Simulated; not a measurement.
Isolated molecules relaxed with PBE0-D4/def2-TZVP; ΔE leaves out vibrations. CCSD(T)/CBS is the MP2 limit (def2-TZVPP, def2-QZVPP) plus CCSD(T) − MP2 in def2-TZVPP, frozen cores. This one scheme is used for every species. Functionals use def2-TZVPP. B3LYP here is the variant with VWN-RPA as its local correlation; programs differ in this. HSE06 is defined as in plane-wave codes. Scalar relativity is left out up to krypton. Each species was taken in one conformer, which may not be the lowest.

Reaction (formal exchange of groups at a Zn–C bond): `C=[CH][Zn][SiH3]` + CH₃NH₂ → `N[CH2][Zn][SiH3]` + ethylene

```json
{"level": "LDA (SPW92)", "ΔE (kJ/mol)": "21.4", "difference from CCSD(T)/CBS": "-8.1"}
{"level": "PBE-D4", "ΔE (kJ/mol)": "22.5", "difference from CCSD(T)/CBS": "-7.0"}
{"level": "revPBE-D4", "ΔE (kJ/mol)": "22.9", "difference from CCSD(T)/CBS": "-6.6"}
{"level": "BLYP-D4", "ΔE (kJ/mol)": "21.8", "difference from CCSD(T)/CBS": "-7.7"}
{"level": "r2SCAN-D4", "ΔE (kJ/mol)": "26.9", "difference from CCSD(T)/CBS": "-2.6"}
{"level": "PBE0-D4", "ΔE (kJ/mol)": "28.6", "difference from CCSD(T)/CBS": "-0.9"}
{"level": "B3LYP-D4", "ΔE (kJ/mol)": "27.0", "difference from CCSD(T)/CBS": "-2.5"}
{"level": "r2SCAN0-D4", "ΔE (kJ/mol)": "31.1", "difference from CCSD(T)/CBS": "1.6"}
{"level": "HSE06-D4", "ΔE (kJ/mol)": "28.5", "difference from CCSD(T)/CBS": "-1.0"}
{"level": "BHLYP-D4", "ΔE (kJ/mol)": "33.3", "difference from CCSD(T)/CBS": "3.8"}
{"level": "CAM-B3LYP-D4", "ΔE (kJ/mol)": "30.1", "difference from CCSD(T)/CBS": "0.6"}
{"level": "ωB97X-V", "ΔE (kJ/mol)": "31.9", "difference from CCSD(T)/CBS": "2.4"}
{"level": "B2PLYP", "ΔE (kJ/mol)": "30.7", "difference from CCSD(T)/CBS": "1.2"}
{"level": "PBE-QIDH", "ΔE (kJ/mol)": "34.1", "difference from CCSD(T)/CBS": "4.6"}
{"level": "PBE", "ΔE (kJ/mol)": "22.5", "difference from CCSD(T)/CBS": "-7.0"}
{"level": "revPBE", "ΔE (kJ/mol)": "23.2", "difference from CCSD(T)/CBS": "-6.3"}
{"level": "BLYP", "ΔE (kJ/mol)": "22.0", "difference from CCSD(T)/CBS": "-7.5"}
{"level": "r2SCAN", "ΔE (kJ/mol)": "27.0", "difference from CCSD(T)/CBS": "-2.5"}
{"level": "B3LYP", "ΔE (kJ/mol)": "27.1", "difference from CCSD(T)/CBS": "-2.4"}
{"level": "r2SCAN0", "ΔE (kJ/mol)": "31.1", "difference from CCSD(T)/CBS": "1.6"}
{"level": "HSE06", "ΔE (kJ/mol)": "28.5", "difference from CCSD(T)/CBS": "-1.0"}
{"level": "BHLYP", "ΔE (kJ/mol)": "33.2", "difference from CCSD(T)/CBS": "3.7"}
{"level": "CAM-B3LYP", "ΔE (kJ/mol)": "30.2", "difference from CCSD(T)/CBS": "0.7"}
{"level": "LC-ωPBE", "ΔE (kJ/mol)": "32.4", "difference from CCSD(T)/CBS": "2.9"}
{"level": "RPA@PBE/def2-TZVPP", "ΔE (kJ/mol)": "33.8", "difference from CCSD(T)/CBS": "4.3"}
{"level": "HF/def2-SVP", "ΔE (kJ/mol)": "42.5", "difference from CCSD(T)/CBS": "13.0"}
{"level": "MP2/def2-SVP", "ΔE (kJ/mol)": "37.8", "difference from CCSD(T)/CBS": "8.3"}
{"level": "CCSD/def2-SVP", "ΔE (kJ/mol)": "36.1", "difference from CCSD(T)/CBS": "6.6"}
{"level": "CCSD(T)/def2-SVP", "ΔE (kJ/mol)": "35.6", "difference from CCSD(T)/CBS": "6.1"}
{"level": "HF/def2-TZVPP", "ΔE (kJ/mol)": "41.0", "difference from CCSD(T)/CBS": "11.5"}
{"level": "MP2/def2-TZVPP", "ΔE (kJ/mol)": "35.1", "difference from CCSD(T)/CBS": "5.6"}
{"level": "SCS-MP2/def2-TZVPP", "ΔE (kJ/mol)": "35.3", "difference from CCSD(T)/CBS": "5.8"}
{"level": "CCSD/def2-TZVPP", "ΔE (kJ/mol)": "34.0", "difference from CCSD(T)/CBS": "4.5"}
{"level": "CCSD(T)/def2-TZVPP", "ΔE (kJ/mol)": "33.1", "difference from CCSD(T)/CBS": "3.6"}
{"level": "HF/def2-QZVPP", "ΔE (kJ/mol)": "40.9", "difference from CCSD(T)/CBS": "11.4"}
{"level": "MP2/def2-QZVPP", "ΔE (kJ/mol)": "33.0", "difference from CCSD(T)/CBS": "3.5"}
{"level": "SCS-MP2/def2-QZVPP", "ΔE (kJ/mol)": "33.3", "difference from CCSD(T)/CBS": "3.8"}
{"level": "HF/CBS(def2)", "ΔE (kJ/mol)": "40.8", "difference from CCSD(T)/CBS": "11.3"}
{"level": "MP2/CBS(def2)", "ΔE (kJ/mol)": "31.6", "difference from CCSD(T)/CBS": "2.1"}
{"level": "CCSD/CBS(def2)", "ΔE (kJ/mol)": "30.4", "difference from CCSD(T)/CBS": "0.9"}
{"level": "CCSD(T)/CBS", "ΔE (kJ/mol)": "29.5", "difference from CCSD(T)/CBS": "0"}
```

Largest T1 diagnostic among the species: 0.014.

In def2-TZVPP, CCSD(T) changes the Hartree–Fock value by −7.9 kJ/mol (the triples alone add −0.9 kJ/mol) and MP2 changes it by −5.9 kJ/mol. From PBE to PBE0 (25 % exact exchange), in def2-TZVPP and without D4, ΔE moves by +6.1 kJ/mol.

CCSD(T)/CBS has its own doubt, a few kJ/mol, so smaller differences from it don't rank the levels.

Wall-clock times of runs on species here (6 to 11 atoms): CCSD(T)/def2-SVP single point (2 runs), 0.35 to 0.6 s each on 2 threads; PBE-D4/def2-TZVPP single point (4 runs), 0.65 to 3 s each on 2 to 4 threads; CAM-B3LYP-D4/def2-TZVPP single point (4 runs), 0.75 to 3.2 s each on 2 to 4 threads; B3LYP-D4/def2-TZVPP single point (4 runs), 0.85 to 7 s each on 2 to 4 threads; MP2/def2-QZVPP single point, 4.9 s on 2 threads; PBE0-D4/def2-TZVP vibrational analysis (4 runs), 12 s to 1.9 min each on 2 to 4 threads. They ran on various AMD EPYC and Intel Xeon processors (where recorded). Some hosts were shared with other jobs. The program was a development build.
